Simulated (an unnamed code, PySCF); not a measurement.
Reaction R1 + R2 → P1, each structure at its B3LYP-D3(BJ)/def2-SVP stationary point, reached from a drawn start (curvature not checked).
R1, C4H9F5O6Si2 (SMILES O[Si](O)(O)O[Si](O)(O)CCC(F)(F)C(F)(F)F) (charge 0, multiplicity 1):
```csv
atom,x (Å),y (Å),z (Å)
O,-0.6080,-0.7724,1.4077
Si,-0.7190,0.0603,-0.0467
O,-0.4825,1.6859,0.1436
C,0.4501,-0.5450,-1.3672
C,1.8694,0.0390,-1.3372
C,2.6893,-0.4476,-0.1630
F,2.7333,-1.8024,-0.1209
F,2.1373,-0.0339,1.0251
C,4.1492,0.0568,-0.1565
F,4.7985,-0.3861,0.9177
F,4.1744,1.3930,-0.1535
F,4.7859,-0.3764,-1.2507
O,-2.2949,-0.2328,-0.4824
Si,-3.5638,0.0983,0.5293
O,-5.0389,-0.0715,-0.1710
O,-3.4750,-0.8835,1.8489
O,-3.3282,1.7115,0.8810
H,0.2462,-0.7062,1.8536
H,-1.2818,2.1311,0.4752
H,0.4873,-1.6457,-1.3502
H,-0.0205,-0.2661,-2.3241
H,2.4257,-0.2378,-2.2460
H,1.8415,1.1377,-1.2863
H,-5.4275,-0.9530,-0.1213
H,-2.5495,-1.0934,2.0688
H,-3.9985,2.1404,1.4261
```
P1, C4H11F5O7Si2 (SMILES O.O[Si](O)(O)O[Si](O)(O)CCC(F)(F)C(F)(F)F) (charge 0, multiplicity 1, Z-matrix in Å and degrees):
```
Si
O 1 1.6483
H 2 0.9768 1 111.41
O 1 1.6539 2 111.12 3 26.85
Si 4 1.6576 1 132.41 2 -34.31
O 5 1.6284 4 111.45 1 -105.95
H 6 0.9944 5 114.71 4 30.77
O 5 1.6474 6 108.99 7 155.40
H 8 0.9643 5 114.89 6 -25.46
O 5 1.6758 6 114.78 7 -84.35
H 10 0.9646 5 116.43 6 -63.03
O 1 1.6846 2 112.30 3 -88.07
H 12 0.9668 1 114.46 2 -59.16
O 7 1.6875 6 167.47 5 -28.24
H 14 0.9674 7 105.12 6 -67.34
H 14 0.9833 15 103.20 7 -111.74
C 1 1.8679 2 108.50 3 147.71
H 17 1.1016 1 109.65 2 166.60
H 17 1.1023 18 106.24 1 -113.36
C 17 1.5352 18 110.33 19 -117.03
H 20 1.1002 17 110.90 18 -176.52
H 20 1.1010 21 107.56 17 121.27
C 20 1.5124 21 107.32 22 114.34
F 23 1.3564 20 111.35 21 176.69
F 23 1.3746 24 106.63 20 121.17
C 23 1.5447 24 107.17 25 113.22
F 26 1.3311 23 110.84 24 -57.81
F 26 1.3363 27 108.78 23 121.23
F 26 1.3379 27 108.66 28 117.91
```
R2: H2O (SMILES O), charge 0, multiplicity 1.

P less R. No zero-point or thermal terms. One arrangement of each flexible species, with no search for the lowest. No counterpoise correction.

Frozen-core correlation throughout.

Run with the unnamed code with Gaussian orbitals; PySCF for the D3/D4 terms. No computed number here is a measurement.

PBE/def2-TZVPP gives -12.74 kcal/mol for the reaction energy.

Task: How do the other levels lie against it? Give each less PBE: PBE-D3(BJ)/def2-TZVPP, r2SCAN/def2-TZVPP, PBE0/def2-TZVPP, wB97M-V/def2-TZVPP, MP2/cc-pV(T+d)Z.

Result: PBE-D3(BJ)/def2-TZVPP -1.46; r2SCAN/def2-TZVPP -0.01; PBE0/def2-TZVPP 0.66; wB97M-V/def2-TZVPP 0.25; MP2/cc-pV(T+d)Z -0.74 kcal/mol. 2 of 5 lie above PBE; the widest gap is to PBE-D3(BJ)/def2-TZVPP.
